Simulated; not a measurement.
Results of a calculation; reference values are marked as such.
The rubidium ion Rb4+, configuration [Ar] 3d10 4s2 4p3. Level of theory: non-relativistic Kohn-Sham, MS2 meta-GGA, spin-polarised, spherical densities, point nucleus; open shells are filled with parallel spins first (spin-orbit coupling, left out, can overturn this in heavy ions); meta-GGA in the generalised Kohn-Sham scheme; relativity is left out, which matters for an element this heavy (a radial shooting solver on a logarithmic mesh with Libxc functionals).

Normalised radial functions P(r) = r R(r), r in bohr:

| r | 3p up | 3p down |
|---|---|---|
| 0.001787 | 0.0017 | 0.0017 |
| 0.002666 | 0.0038 | 0.0038 |
| 0.003977 | 0.0083 | 0.0083 |
| 0.005981 | 0.0181 | 0.0181 |
| 0.008923 | 0.0382 | 0.0382 |
| 0.01331 | 0.0784 | 0.0783 |
| 0.02002 | 0.1564 | 0.1563 |
| 0.02986 | 0.2897 | 0.2894 |
| 0.04455 | 0.4890 | 0.4885 |
| 0.067 | 0.7186 | 0.7179 |
| 0.09995 | 0.8134 | 0.8126 |
| 0.1491 | 0.5177 | 0.5173 |
| 0.2242 | -0.3191 | -0.3187 |
| 0.3345 | -1.2417 | -1.2404 |
| 0.499 | -1.4802 | -1.4808 |
| 0.7504 | -0.8985 | -0.8998 |
| 1.119 | -0.2754 | -0.2735 |
| 1.67 | -0.0371 | -0.0343 |
| 2.511 | -0.0014 | -0.0012 |
| 3.747 | 0.0000 | 0.0000 |
| 5.589 | 0.0000 | 0.0000 |

3p up: eigenvalue -277.32 eV, 1 radial node at r = 0.196 bohr, <r> = 0.522 bohr, 90 % of the charge inside 0.792 bohr. 3p down: eigenvalue -276.91 eV, 1 radial node at r = 0.196 bohr, <r> = 0.522 bohr, 90 % of the charge inside 0.791 bohr.

The run behind this needed 0.19 s on one thread (processor not recorded).
